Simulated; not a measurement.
Reactions of CH$_{7}$AlSiTe, SMILES `[SiH3][CH2][AlH][TeH]`.

Computed with an electronic-structure code on PBE0-D4/def2-TZVP structures; ΔE is electronic, products minus reactants. CCSD(T)/CBS adds triple-zeta CCSD(T) − MP2 to the extrapolated MP2 energy (def2 sets, frozen cores). This one scheme is used for every species. DFT in def2-TZVPP. B3LYP here is the variant with VWN-RPA as its local correlation; programs differ in this. Elements past krypton have def2 core potentials. For Br, Ga, Se, Te outer-core shells are correlated without core-valence functions, which leaves a few kJ/mol of doubt a bond. Scalar relativity is left out up to krypton. Each species was taken in one conformer, which may not be the lowest.

```tsv
reaction	PBE0-D4 (kJ/mol)	B3LYP-D4 (kJ/mol)	ωB97X-V (kJ/mol)	CCSD(T)/CBS(def2) (kJ/mol)
`[SiH3][CH2][AlH][TeH]` + `[CH3][AlH][CH]=N` → `N=[CH][AlH][CH2][SiH3]` + `[CH3][AlH][TeH]`	0	1	1	2
`[SiH3][CH2][AlH][TeH]` + `N[SiH2][SeH]` → `[SiH3]N[SiH2][SeH]` + `[CH3][AlH][TeH]`	-38	-45	-43	-43
`[SiH3][CH2][AlH][TeH]` + `OB(S)Cl` → `[SiH3]OB(S)Cl` + `[CH3][AlH][TeH]`	-63	-77	-72	-72
`[SiH3][CH2][AlH][TeH]` + `[SiH3][SiH3]` → `[SiH3][SiH2][TeH]` + `[AlH2][CH2][SiH3]`	69	68	68	70
`[SiH3][CH2][AlH][TeH]` + `C=C[Si](N)(O)F` → `C=C[Si](N)(F)O[SiH3]` + `[CH3][AlH][TeH]`	-83	-98	-93	-91
`[SiH3][CH2][AlH][TeH]` + `C[SiH]1[O][AlH]1` → `C[SiH]1[O][Al]1[TeH]` + `[AlH2][CH2][SiH3]`	9	8	10	9
`[SiH3][CH2][AlH][TeH]` + `[OH][Ga]([OH])[Br]` → `[OH][Ga]([Br])[O][SiH3]` + `[CH3][AlH][TeH]`	-78	-91	-88	-87
`[SiH3][CH2][AlH][TeH]` + `N=C(O)[SiH3]` → `N=C([SiH3])O[SiH3]` + `[CH3][AlH][TeH]`	-62	-74	-71	-71
`[SiH3][CH2][AlH][TeH]` + BH₃ → `[BH2][AlH][CH2][SiH3]` + H₂Te	152	153	150	159
`[SiH3][CH2][AlH][TeH]` + `C#CC` → `C#CC[TeH]` + `[AlH2][CH2][SiH3]`	178	167	171	173
```

Largest T1 diagnostic: 0.015, for `C[SiH]1[O][AlH]1`.

Wall times of runs on species here (3 to 15 atoms): PBE0-D4/def2-TZVPP single point (24 runs), 0.25 to 8.5 s each on 2 to 4 threads, plus one NVIDIA H100 GPU for one of the runs; PBE0-D4/def2-TZVP vibrational analysis (18 runs), 1.5 s to 3.8 min each on 2 to 4 threads, plus one NVIDIA H100 GPU for one of the runs. They ran on various AMD EPYC, Arm Neoverse and Intel Xeon processors (where recorded). Some hosts and some GPUs were shared with other jobs. The program was a development build.
